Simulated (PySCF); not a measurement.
Compound: C6H6FN.
Numbering: `[NH2:1][c:2]1[cH:3][cH:4][cH:5][c:6]([F:7])[cH:8]1`

Definitions: NICS(0) = −σiso at the ring centroid; NICS(1) = −σiso and NICS(1)zz = −σzz at ±1 Å along the ring normal z. Level: GIAO PBE0/pcSseg-1 (PySCF, non-relativistic, gas phase) on the GFN2-xTB geometry, one conformer.

Ring bond lengths (Å), with Mayer bond orders in brackets: C2–C3 1.397 (1.34), C3–C4 1.380 (1.48), C4–C5 1.385 (1.40), C5–C6 1.382 (1.43), C6–C8 1.379 (1.46), C8–C2 1.395 (1.31).

Question: Give the NICS values of each ring in ppm.

Answer: 
```tsv
ring	type	NICS(0)	NICS(1), two faces	NICS(1)zz, two faces	rms pucker (Å)	centre to ring atoms, mean (Å)
C2–C3–C4–C5–C6–C8	6-membered carbocycle; formal bonds all aromatic	-9.8	-10.2 / -10.0	-23.9 / -23.6	0.00	1.39
```

Question: What can be read from them?

Answer: 
- C2–C3–C4–C5–C6–C8: mean NICS(1)zz -23.8 ppm, shielded. For a flat ring without four-coordinate atoms the NICS criterion counts such a value as aromatic.

Question: And the bond-length index? HOMA = 1 − mean of α(R − Ropt)² over the ring bonds, with Krygowski's 1993 parameters (CC: Ropt 1.388 Å, α 257.7 Å⁻²).

Answer: 
- C2–C3–C4–C5–C6–C8: HOMA 0.99 = 1 − EN − GEO, with mean bond length 1.387 Å, EN = α(Ropt − mean)² = 0.001 and GEO = α × variance = 0.013. The geometric and the magnetic index point the same way.

Question: What field does 9.4 T along the ring normal induce along that normal at the second NICS(1) probe listed for ring C2–C3–C4–C5–C6–C8, 1 Å off the ring?

Answer: NICSzz × B0 = -23.6 ppm × 9.4 T = -222 μT, against the applied field.

On one thread of an Arm Neoverse V2, on a shared host, this took 20 s wall. This is the whole shielding run at PBE0/pcSseg-1, SCF included.

The values belong to the conformer `[NH2:1][c:2]1[cH:3][cH:4][cH:5][c:6]([F:7])[cH:8]1`: H–N1–C2–C3 20°, H–N1–C2–C3 163°.
